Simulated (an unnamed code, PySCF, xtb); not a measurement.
Gas-phase reaction R1 + R2 → P1, each structure at its B3LYP-D3(BJ)/def2-TZVP stationary point, reached from a drawn start (curvature not checked).
P1, CH8O4Si (SMILES C[Si](O)(O)O.O) (charge 0, multiplicity 1, Z-matrix in Å and degrees):
```
Si
O 1 1.6270
H 2 0.9749 1 116.83
O 1 1.6457 2 112.74 3 -108.30
H 4 0.9609 1 117.39 2 33.98
O 1 1.6752 2 104.95 3 10.59
H 6 0.9608 1 116.55 2 -159.87
C 1 1.8480 2 112.11 3 131.73
H 8 1.0910 1 110.71 2 -63.01
H 8 1.0914 9 108.23 1 -121.07
H 8 1.0918 9 108.39 10 -116.69
O 3 1.8896 2 154.31 1 -7.42
H 12 0.9624 3 118.61 2 -108.09
H 12 0.9737 13 106.36 3 -94.73
```
R1, CH6O3Si (SMILES C[Si](O)(O)O) (charge 0, multiplicity 1):
```xyz
11

C      1.232    -0.337    -0.863
Si    -0.244     0.067     0.171
O     -1.613    -0.477    -0.568
O     -0.356     1.698     0.377
O     -0.109    -0.653     1.648
H      1.098     0.023    -1.885
H      2.130     0.128    -0.452
H      1.394    -1.416    -0.901
H     -2.176    -1.065    -0.060
H     -1.183     2.112     0.117
H     -0.173    -0.080     2.416
```
R2, H2O (SMILES O) (charge 0, multiplicity 1):
```tsv
atom	x (Å)	y (Å)	z (Å)
O	0.0000	0.0000	0.3896
H	0.0000	0.7650	-0.1948
H	0.0000	-0.7650	-0.1948
```

| level | reaction energy (kcal/mol) | minus MP2/CBS(aug-cc-pV(T+d)Z, aug-cc-pV(Q+d)Z) + ΔCCSD(T)/aug-cc-pV(D+d)Z |
|---|---|---|
| GFN1-xTB | -7.88 | 1.77 |
| GFN2-xTB | -9.40 | 0.25 |
| HF/aug-cc-pV(D+d)Z | -5.55 | 4.10 |
| HF/aug-cc-pV(T+d)Z | -5.04 | 4.61 |
| HF/aug-cc-pV(Q+d)Z | -4.93 | 4.72 |
| PBE/def2-TZVPPD | -9.11 | 0.54 |
| PBE-D3(BJ)/def2-TZVPPD | -10.33 | -0.68 |
| PBE-D4/def2-TZVPPD | -10.35 | -0.70 |
| BLYP/def2-TZVPPD | -7.24 | 2.40 |
| BLYP-D4/def2-TZVPPD | -9.76 | -0.12 |
| revPBE/def2-TZVPPD | -5.88 | 3.77 |
| revPBE-D3(BJ)/def2-TZVPPD | -8.68 | 0.97 |
| r2SCAN/def2-TZVPPD | -9.85 | -0.20 |
| r2SCAN-D3(BJ)/def2-TZVPPD | -10.28 | -0.64 |
| r2SCAN-D4/def2-TZVPPD | -10.25 | -0.60 |
| B97M-V/def2-TZVPPD | -9.52 | 0.13 |
| B3LYP/def2-TZVPPD | -7.90 | 1.74 |
| B3LYP-D3(BJ)/def2-TZVPPD | -9.86 | -0.21 |
| B3LYP-D4/def2-TZVPPD | -9.81 | -0.17 |
| PBE0/def2-TZVPPD | -8.83 | 0.82 |
| PBE0-D3(BJ)/def2-TZVPPD | -9.92 | -0.28 |
| PBE0-D4/def2-TZVPPD | -9.92 | -0.28 |
| BHLYP/def2-TZVPPD | -8.37 | 1.27 |
| BHLYP-D3(BJ)/def2-TZVPPD | -9.85 | -0.21 |
| BHLYP-D4/def2-TZVPPD | -9.78 | -0.13 |
| CAM-B3LYP/def2-TZVPPD | -9.31 | 0.34 |
| CAM-B3LYP-D4/def2-TZVPPD | -10.43 | -0.79 |
| wB97X-V/def2-TZVPPD | -9.35 | 0.30 |
| wB97M-V/def2-TZVPPD | -9.51 | 0.14 |
| B2PLYP/def2-TZVPPD | -8.67 | 0.97 |
| B2PLYP-D4/def2-TZVPPD | -9.57 | 0.07 |
| MP2/aug-cc-pV(D+d)Z | -10.07 | -0.42 |
| MP2/aug-cc-pV(T+d)Z | -9.96 | -0.31 |
| MP2/aug-cc-pV(Q+d)Z | -9.68 | -0.03 |
| MP2/CBS(aug-cc-pV(T+d)Z, aug-cc-pV(Q+d)Z) | -9.56 | 0.09 |
| SCS-MP2/aug-cc-pV(D+d)Z | -9.05 | 0.59 |
| SCS-MP2/aug-cc-pV(Q+d)Z | -8.59 | 1.06 |
| CCSD/aug-cc-pV(D+d)Z | -9.37 | 0.27 |
| CCSD(T)/aug-cc-pV(D+d)Z | -10.16 | -0.51 |
| MP2/CBS(aug-cc-pV(T+d)Z, aug-cc-pV(Q+d)Z) + ΔCCSD(T)/aug-cc-pV(D+d)Z | -9.65 | 0.00 |

 The comparison column counts from a level with limits of its own.

P less R. No zero-point or thermal terms. One arrangement of each flexible species, with no search for the lowest. No counterpoise correction.

Correlated levels freeze the cores. CBS: X⁻³ extrapolation of the correlation energy, Hartree–Fock from the larger set.

The values were computed with the unnamed code (Gaussian basis) for Hartree–Fock, density functionals and correlated methods; PySCF for the D3/D4 terms; xtb for the GFN methods. All values are computed, each at the level named.

The unnamed code is an electronic-structure program.
